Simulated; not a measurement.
Reactions of `C[SiH2][SnH2][CH3]`.

Computed with an electronic-structure code on PBE0-D4/def2-TZVP structures; ΔE is electronic, products minus reactants. CCSD(T)/CBS adds triple-zeta CCSD(T) − MP2 to the extrapolated MP2 energy (def2 sets, frozen cores). def2 core potentials past Kr. For Ga, In, Sn outer-core shells are correlated without core-valence functions, which leaves a few kJ/mol of doubt a bond. Scalar relativity is left out up to krypton. One conformer a species, not always the lowest.

Question: Order these by ΔE at CCSD(T)/CBS, lowest first. (An estimate is asked.)
A. `C[SiH2][SnH2][CH3]` + `[NH2][GaH2]` → `C[NH][GaH2]` + `[CH3][SnH2][SiH3]`
B. `C[SiH2][SnH2][CH3]` + `[BH2][AlH][O][SiH3]` → `C[SiH2][AlH][O][SiH3]` + `[BH2][SnH2][CH3]`
C. `C[SiH2][SnH2][CH3]` + `CBS` → `CBS[SiH2]C` + `[CH3][SnH3]`
D. `C[SiH2][SnH2][CH3]` + `BCC(F)Cl` → `B[CH2][SnH2][CH3]` + `C[SiH2]C(F)Cl`
E. `C[SiH2][SnH2][CH3]` + `[OH][In]([OH])[SH]` → `C[O][In]([OH])[SH]` + `[CH3][SnH2][SiH3]`
F. `C[SiH2][SnH2][CH3]` + `OC([SiH3])S` → `CSC(O)[SiH3]` + `C[SiH2][SnH3]`
G. `C[SiH2][SnH2][CH3]` + `[CH3][In]([NH2])[Cl]` → `[CH3][SnH2][SiH2]Cl` + `[CH3][In]([CH3])[NH2]`

Answer: C (-29.6 kJ/mol), D (-2.6 kJ/mol), B (+8.1 kJ/mol), F (+26.6 kJ/mol), G (+56.6 kJ/mol), A (+79.4 kJ/mol), E (+102.8 kJ/mol).

Largest T1 diagnostic: 0.016, for `[OH][In]([OH])[SH]`.

Wall-clock times of runs on species here (6 to 14 atoms): PBE0-D4/def2-TZVP relaxation (21 runs), 2.3 s to 2.2 min each on 2 to 4 threads, plus one NVIDIA H100 GPU for 2 of the runs; PBE0-D4/def2-TZVP vibrational analysis (13 runs), 11 s to 4.5 min each on 2 to 4 threads. They ran on various AMD EPYC, Arm Neoverse and Intel Xeon processors (where recorded). Some hosts and some GPUs were shared, and the program was a development build.
